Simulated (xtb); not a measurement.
C4H10N, doublet, geometry from GFN2-xTB of the parent state (the spin is typed, not shown lowest); GFN1-xTB run with xtb 6.7.1.

xtb was given this input:
```
$ xtb mol.xyz --gfn 1 --chrg 0 --uhf 1 --json

# file mol.xyz
15

C      0.15440804     1.18134810    -0.96239421
C      0.06778633     0.03155092     0.15198569
C      0.56023097    -1.27711939    -0.63303642
C     -1.43442923    -0.17806727     0.43828225
N      0.71118369     0.29712686     1.34158682
H     -0.42593634     0.94049952    -1.85776302
H     -0.21990730     2.11265907    -0.53884290
H      1.19501760     1.33253437    -1.25114456
H      0.48167996    -2.13754304     0.03055132
H     -0.02804130    -1.46994095    -1.53483936
H      1.60655609    -1.16055783    -0.91714815
H     -1.55664959    -1.00502235     1.13476618
H     -1.84095740     0.71730888     0.90402763
H     -1.99577242    -0.39299557    -0.47436745
H      1.71774819     0.43689573     1.14462862
```

Predict the main parts of the log of this xtb run.


```
   ID    Z sym.   atoms
    1    6 C      1-4
    2    7 N      5
    3    1 H      6-15

           -------------------------------------------------
          |                Calculation Setup                |
           -------------------------------------------------

           -------------------------------------------------
          |                 G F N 1 - x T B                 |
           -------------------------------------------------

          ...................................................
          :                      SETUP                      :
          :.................................................:
          :  # basis functions                  40          :
          :  # atomic orbitals                  40          :
          :  # shells                           30          :
          :  # electrons                        31          :
          :  # halogen bonds                     0          :
          :  max. iterations                   250          :
          :  Hamiltonian                  GFN1-xTB          :
          :  restarted?                      false          :
          :  GBSA solvation                  false          :
          :  PC potential                    false          :
          :  electronic temp.          300.0000000     K    :
          :  accuracy                    1.0000000          :
          :  -> integral cutoff          0.2500000E+02      :
          :  -> integral neglect         0.1000000E-07      :
          :  -> SCF convergence          0.1000000E-05 Eh   :
          :  -> wf. convergence          0.2000000E-04 e    :
          :  Broyden damping             0.4000000          :
          :  net charge                          0          :
          :  unpaired electrons                  1          :
          ...................................................

 iter      E             dE          RMSdq      gap      omega  full diag
   1    -17.1558816 -0.171559E+02  0.741E+00    5.69       0.0  T
   2    -17.1802779 -0.243963E-01  0.449E+00    6.63       1.0  T
   3    -17.1806628 -0.384951E-03  0.577E-01    6.93       1.0  T
   4    -17.1817521 -0.108928E-02  0.169E-01    6.90       1.0  T
   5    -17.1818591 -0.107042E-03  0.545E-03    6.84       4.7  T
   6    -17.1818593 -0.157705E-06  0.167E-03    6.84      15.5  T
   7    -17.1818593 -0.136706E-07  0.247E-04    6.84     104.3  T
   8    -17.1818593 -0.747345E-09  0.775E-05    6.84     333.2  T
[...]
         :: total energy             -16.979409215920 Eh    ::
[...]
     4C    -0.10500 -0.24625   1.018  3.087  0.000
     5N    -0.38787 -0.65900   1.600  3.788  0.000
     6H     0.03496  0.08700   0.965  0.000  0.000
     7H     0.04185  0.09588   0.958  0.000  0.000
     8H     0.03236  0.08592   0.968  0.000  0.000
     9H     0.04185  0.09588   0.958  0.000  0.000
    10H     0.03496  0.08700   0.965  0.000  0.000
    11H     0.03236  0.08592   0.968  0.000  0.000
    12H     0.03674  0.09238   0.963  0.000  0.000
    13H     0.03674  0.09238   0.963  0.000  0.000
    14H     0.02210  0.07495   0.978  0.000  0.000
    15H     0.19215  0.37196   0.808  0.000  0.000

Wiberg/Mayer (AO) data.
largest (>0.10) Wiberg bond orders for each atom

 ---------------------------------------------------------------------------
     #   Z sym  total        # sym  WBO       # sym  WBO       # sym  WBO
 ---------------------------------------------------------------------------
     1   6 C    3.988 --     8 H    0.988     6 H    0.987     7 H    0.986
                             2 C    0.910
     2   6 C    3.965 --     5 N    1.156     4 C    0.995     3 C    0.910
                             1 C    0.910
     3   6 C    3.988 --    11 H    0.988    10 H    0.987     9 H    0.986
                             2 C    0.910
     4   6 C    3.996 --     2 C    0.995    14 H    0.990    13 H    0.985
                            12 H    0.985
     5   7 N    2.344 --     2 C    1.156    15 H    0.963
     6   1 H    1.005 --     1 C    0.987
     7   1 H    1.004 --     1 C    0.986
     8   1 H    1.004 --     1 C    0.988
     9   1 H    1.004 --     3 C    0.986
    10   1 H    1.005 --     3 C    0.987
    11   1 H    1.004 --     3 C    0.988
    12   1 H    1.007 --     4 C    0.985
    13   1 H    1.007 --     4 C    0.985
    14   1 H    1.005 --     4 C    0.990
    15   1 H    0.982 --     5 N    0.963
 ---------------------------------------------------------------------------

Topologies differ in total number of bonds
Writing topology from bond orders to xtbtopo.mol

 dipole moment from electron density (au)
     X       Y       Z
   0.3976  -0.0665  -0.9866  total (Debye):    2.709

           -------------------------------------------------
          | TOTAL ENERGY              -16.979409215920 Eh   |
          | GRADIENT NORM               0.066669331295 Eh/α |
          | HOMO-LUMO GAP               6.835428951364 eV   |
           -------------------------------------------------

normal termination of xtb
```
